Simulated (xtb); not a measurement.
Someone meant to run GFN2-xTB run with xtb on H5GeSi, doublet, geometry from GFN2-xTB, atoms displaced at random by about 0.06 Å a coordinate.

Input for xtb:
```
$ xtb mol.xyz --gfn 2 --chrg 0 --uhf 1 --ohess --iterations 3 --json

# file mol.xyz
7

Si    -1.58372457    -0.17169742     0.27512740
Ge     0.80593891     0.04388607    -0.20578757
H     -2.10871995    -1.12504978    -0.65184898
H     -2.15849696     1.16626516     0.00357530
H     -1.72810251    -0.45826388     1.76094438
H      1.43747102    -1.27353369     0.54459536
H      1.27787962     1.08885299     0.89277666
```

Output, abridged:

```
          :  -> SCF convergence          0.1000000E-05 Eh   :
          :  -> wf. convergence          0.1000000E-03 e    :
          :  Broyden damping             0.4000000          :
          :  net charge                          0          :
          :  unpaired electrons                  1          :
          ...................................................

 iter      E             dE          RMSdq      gap      omega  full diag
   1     -5.9779892 -0.597799E+01  0.950E+00    4.04       0.0  T
   2     -6.0337018 -0.557126E-01  0.100E+01    1.93       1.0  T
   3     -6.1861511 -0.152449E+00  0.347E+00    3.36       1.0  T

   *** convergence criteria cannot be satisfied within 3 iterations ***

         #    Occupation            Energy/Eh            Energy/eV
      -------------------------------------------------------------
         1        2.0000           -0.7275045             -19.7964
         2        2.0000           -0.5792349             -15.7618
         3        2.0000           -0.4520237             -12.3002
         4        2.0000           -0.4440159             -12.0823
         5        2.0000           -0.4166076             -11.3365
         6        2.0000           -0.3896996             -10.6043
         7        1.0000           -0.3328640              -9.0577 (HOMO)
ERROR STOP

Error termination. Backtrace:
         8                         -0.2092869              -5.6950 (LUMO)
         9                         -0.1945371              -5.2936
        10                         -0.1865917              -5.0774
        11                         -0.1596167              -4.3434
        12                         -0.1288549              -3.5063
       ...                                ...                  ...
        23                          1.1354689              30.8977
      -------------------------------------------------------------
                  HL-Gap            0.1235771 Eh            3.3627 eV
             Fermi-level           -0.3161786 Eh           -8.6037 eV

########################################################################
[ERROR] Program stopped due to fatal error
-3- Single point calculation terminated
-2- xtb_calculator_singlepoint: Electronic structure method terminated
-1- scf: Self consistent charge iterator did not converge
########################################################################

abnormal termination of xtb
```

Problem. Find the mistake and give the fix.

Solution. --iterations 3 is too few SCF cycles. The run doesn't converge: `-1- scf: Self consistent charge iterator did not converge`. Mend: leave the default.
```diff
-$ xtb mol.xyz --gfn 2 --chrg 0 --uhf 1 --ohess --iterations 3 --json
+$ xtb mol.xyz --gfn 2 --chrg 0 --uhf 1 --ohess --json
```
The mended run converges to -6.15919 Eh.
